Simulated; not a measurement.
Consider the substitution at a C–O bond: `OC/C=C/Br` + H–F → `FC/C=C/Br` + H₂O.

Gas-phase electronic energies from the program, PBE0-D4/def2-TZVP geometries. CCSD(T)/CBS is the MP2 limit (def2-TZVPP, def2-QZVPP) plus CCSD(T) − MP2 in def2-TZVPP, frozen cores. This one scheme is used for every species. Double bonds are as drawn, so ΔE can hold a change between cis and trans. DFT in def2-TZVPP. For Br outer-core shells are correlated without core-valence functions, which leaves a few kJ/mol of doubt a bond. Scalar relativity is left out up to krypton. One conformer a species, not always the lowest.

```tsv
level	ΔE (kcal/mol)
BLYP-D4	-1.2
ωB97X-V	-0.8
```

Task: What does CCSD(T)/CBS give? (Best estimate.)

Result: Computed: +0.3 kcal/mol. The listed levels differ from it by -1.5, -1.1 kcal/mol.

Largest T1 diagnostic among the species: 0.010.

In def2-TZVPP, CCSD(T) changes the Hartree–Fock value by +2.3 kcal/mol (the triples alone add +0.3 kcal/mol) and MP2 changes it by +3.2 kcal/mol. Leaving LDA and LC-ωPBE aside and taking each functional with its dispersion term where it has one, the values, not all of them listed here, spread over 2.0 kcal/mol, from B97M-V to PBE-QIDH. LDA lies +1.3 kcal/mol from PBE without D4.

CCSD(T)/CBS has its own doubt, a few kJ/mol and more with outer-core shells, so smaller differences from it don't rank the levels.

Wall times of runs on species here (2 to 10 atoms): BLYP-D4/def2-TZVPP single point (4 runs), 0.15 to 1.9 s each; CCSD(T)/def2-TZVPP single point (4 runs), 0.25 s to 6.1 min each. They ran on 2 to 4 threads of AMD EPYC 7B13 or Arm Neoverse N1 (where recorded). Some hosts were shared, and the program was a development build.
